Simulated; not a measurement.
```yaml
crystal:
  periodic: [false, false, false]
  atoms:
    - {symbol: C, position_ang: [-0.878912, 0.061618, 1.486519]}
    - {symbol: O, position_ang: [-0.259113, 0.681656, 0.379791]}
    - {symbol: In, position_ang: [0.608570, -0.361429, -1.036501]}
    - {symbol: F, position_ang: [1.741106, 0.448563, -2.623845]}
    - {symbol: S, position_ang: [1.741106, 0.448563, -2.923845]}
    - {symbol: H, position_ang: [-0.953809, -1.027795, 1.395357]}
    - {symbol: H, position_ang: [-0.319246, 0.285912, 2.401644]}
    - {symbol: H, position_ang: [-1.892253, 0.461635, 1.599882]}
    - {symbol: H, position_ang: [1.525656, 1.727229, -2.565857]}
basis:
  gaussian: {orbitals: x2c-TZVPPall}
magnetization: {spin_polarized: true, initial_magnetization: 2}
hamiltonian: {xc: {name: LC-wPBE}}
output: {forces: true}
```

```sh
$ dft run in.yaml --threads 4 --pin off --events-out ev --progress --plain --max-ram 10444MiB
```

It prints (some lines left out):

```
Functional definition: LC-wPBE
1568 factors; their error is unknown
401 factors; integrals over basis functions are off by at most 1.2e-4 eV
mean field evaluation 1: about -175291.8719 eV, gradient 1.6e2 eV
mean field evaluation 2: about -175290.1362 eV, gradient 1.4e2 eV
mean field evaluation 4: about -175330.1337 eV, gradient 9.4e0 eV
mean field evaluation 8: about -175330.7095 eV, gradient 4.4e-1 eV
mean field evaluation 16: about -175330.6938 eV, gradient 1.7e-2 eV
a density is far from that of the atoms, so the factors are made again for it
1794 factors; integrals over basis functions are off by at most 1.2e-3 eV
402 factors; integrals over basis functions are off by at most 6.6e-5 eV
mean field -175330.69374253 eV, -6443.2841516252 hartree, gradient 2.2e-5 eV, S^2 2.016723; 0 other end points of the search recorded, 0 dependent functions left out
reference -175330.69374253 eV, -6443.2841516255 hartree; 47, 45 occupied and 204, 206 virtual orbitals, 1794 factors
Total energy: -175330.69374253 eV, -6443.2841516255 hartree
Relativity: scalar
Atom 0 at    -0.878912     0.061618     1.486519 Å, force    -0.055494     0.525080    -0.211220 eV/Å
Atom 1 at    -0.259113     0.681656     0.379791 Å, force    -0.461499    -0.298635     0.850869 eV/Å
Atom 2 at     0.608570    -0.361429    -1.036501 Å, force    -3.343436    -2.857867     6.178760 eV/Å
Atom 3 at     1.741106     0.448563    -2.623845 Å, force     1.380417   -11.503482 11081.905920 eV/Å
Atom 4 at     1.741106     0.448563    -2.923845 Å, force     3.542550     7.208606 -11088.096922 eV/Å
Atom 5 at    -0.953809    -1.027795     1.395357 Å, force    -0.000827    -0.012639    -0.017088 eV/Å
Atom 6 at    -0.319246     0.285912     2.401644 Å, force    -0.064438    -0.034735    -0.009605 eV/Å
Atom 7 at    -1.892253     0.461635     1.599882 Å, force     0.008950    -0.083633     0.111472 eV/Å
Atom 8 at     1.525656     1.727229    -2.565857 Å, force    -1.006223     7.057307    -0.712188 eV/Å
Dipole moment:     0.311160    -0.040779    -0.440086 e Å
```

In this input one atom was put on top of another. The run converged. The result belongs to that input, not to the molecule as meant.
